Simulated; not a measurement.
One change: `C[O][Zr]([OH])([Cl])[c]1ccccc1` becomes `NCc1ccccc1`.

PBE0-D4/def2-TZVP geometries, multiplicity 1. Each molecule was computed in one conformer, which needn't be the lowest.

Elements past krypton have def2 core potentials.

```json
{"property": "HOMO energy (B3LYP/def2-TZVPP) / eV", "`C[O][Zr]([OH])([Cl])[c]1ccccc1`": "-6.97"}
{"property": "HOMO–LUMO gap (PBE/def2-TZVPP) / eV", "`C[O][Zr]([OH])([Cl])[c]1ccccc1`": "3.96"}
{"property": "size of the dipole moment (ωB97M-V/def2-TZVPP) / D", "`C[O][Zr]([OH])([Cl])[c]1ccccc1`": "3.40"}
{"property": "LUMO energy (ωB97M-V/def2-TZVPP) / eV", "`C[O][Zr]([OH])([Cl])[c]1ccccc1`": "0.62"}
{"property": "HOMO energy (ωB97M-V/def2-TZVPP) / eV", "`C[O][Zr]([OH])([Cl])[c]1ccccc1`": "-9.23"}
{"property": "LUMO energy (PBE0/def2-TZVPP) / eV", "`C[O][Zr]([OH])([Cl])[c]1ccccc1`": "-1.34"}
```

Question: What does the change do to each property? (Estimate.)

Answer: The calculation gave: 
```tsv
property	`NCc1ccccc1`	shift
HOMO energy (B3LYP/def2-TZVPP) / eV	-6.53	0.44
HOMO–LUMO gap (PBE/def2-TZVPP) / eV	4.23	0.27
size of the dipole moment (ωB97M-V/def2-TZVPP) / D	1.23	-2.17
LUMO energy (ωB97M-V/def2-TZVPP) / eV	1.71	1.09
HOMO energy (ωB97M-V/def2-TZVPP) / eV	-8.97	0.26
LUMO energy (PBE0/def2-TZVPP) / eV	-0.28	1.06
```

With PBE0 the HOMO rises by 0.45 eV and the LUMO rises by 1.06 eV, so the gap widens by about 0.61 eV. PBE moves the HOMO by 0.67 eV and ωB97M-V by 0.26 eV. Dipoles are sizes alone; their direction can turn.

B3LYP here is the variant with VWN-RPA as its local correlation; programs differ in this.

Positive LUMOs are unbound, so they and the gaps depend on the basis.

Wall times of runs on species here (17 to 20 atoms): PBE0-D4/def2-TZVPP single point (2 runs), 3.6 to 4.2 s each; B97M-V/def2-TZVPP single point (2 runs), 6 to 9.5 s each; wB97M-V/def2-TZVPP single point (2 runs), 13 to 15 s each; PBE0-D4/def2-TZVP relaxation (2 runs), 33 s to 1.9 min each. They ran on one NVIDIA H100 GPU, with 2 to 4 threads of AMD EPYC 7R13. The hosts and some GPUs were shared with other jobs. The program was a development build.
